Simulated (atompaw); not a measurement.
**How hard is this Te (Z = 52) PAW (atompaw) potential?**

```
Element                 : tellurium
Generator               : atompaw 4.2.0.5
Type                    : PAW
Functional              : LDA (PW92)
Relativity              : scalar-relativistic
Frozen core             : [Kr] 4d10
Valence charge          : 6
Reference configuration : 5s2 5p4
Partial waves           : 5s (bound): rc 2.45 bohr; 5s channel at 2.25 Ry: rc 2.45 bohr; 5p (bound): rc 2.45 bohr; 5p channel at 0.05 Ry: rc 2.45 bohr; 5d channel at 0.05 Ry: rc 2.45 bohr
Local potential         : troulliermartins scheme with l = 3 at 0 Ry, radius 1.70 bohr
Core correction         : smooth core density matched at 1.55 bohr
Augmentation charge     : sinc compensation charge, radius 1.85 bohr; PAW radius 2.45 bohr; waves and projectors: custom polynom2 7 10 vanderbiltortho
```

The pseudo-atom Hamiltonian at the reference potential is diagonalised in spherical Bessel functions j_l(qr) that vanish at 20 bohr, with q² up to the cutoff. All-electron valence levels (Ry): 5s -1.1288, 5p -0.4492.

Q: How do the lowest levels (Ry) of each channel move with the cutoff, and are there ghosts?

A:

```tsv
cutoff (Ry)	s #1	s #2	s #3	p #1	p #2	d #1	f #1	f #2	Σ f·Δε (mRy)
8	-1.1250	-0.0363	0.0670	-0.4363	0.0286	0.0579	0.1137	0.2387	59.0
10	-1.1279	-0.0371	0.0665	-0.4430	0.0282	0.0579	0.1137	0.2387	26.4
12	-1.1288	-0.0378	0.0662	-0.4469	0.0280	0.0579	0.1137	0.2386	9.2
15	-1.1291	-0.0396	0.0650	-0.4486	0.0279	0.0579	0.1137	0.2386	3.0
18	-1.7547	-1.1281	-0.0360	-0.4487	0.0279	0.0579	0.1137	0.2386	3.4
21	-3.2481	-1.1285	-0.0365	-0.4487	0.0279	0.0579	0.1137	0.2386	2.3
30	-5.8606	-1.1286	-0.0367	-0.4492	0.0279	0.0579	0.1137	0.2386	0.3
35	-6.8323	-1.1287	-0.0367	-0.6785	-0.4488	0.0579	0.1137	0.2386	1.4
40	-7.5098	-1.1287	-0.0367	-1.1179	-0.4491	-0.2465	0.1137	0.2386	0.4
45	-7.8290	-1.1287	-0.0367	-1.6305	-0.4491	-0.4368	0.1137	0.2385	0.2
50	-8.1387	-1.1287	-0.0367	-1.8937	-0.4491	-0.6504	0.1137	0.2385	0.2
400	-8.3693	-1.1288	-0.0368	-2.4229	-0.4492	-0.9221	0.1137	0.2385	0.0
```

Result: ghost states, extra bound levels that the all-electron valence spectrum of the same l lacks: s at -113.9 eV, p at -33.0 eV, d at -12.5 eV (a true bound ghost makes a file unfit for plane-wave use); 10 mRy is reached at 12 Ry and 1 mRy at 40 Ry.

Run time: the atompaw run behind this took 5 s on one thread (processor not recorded).
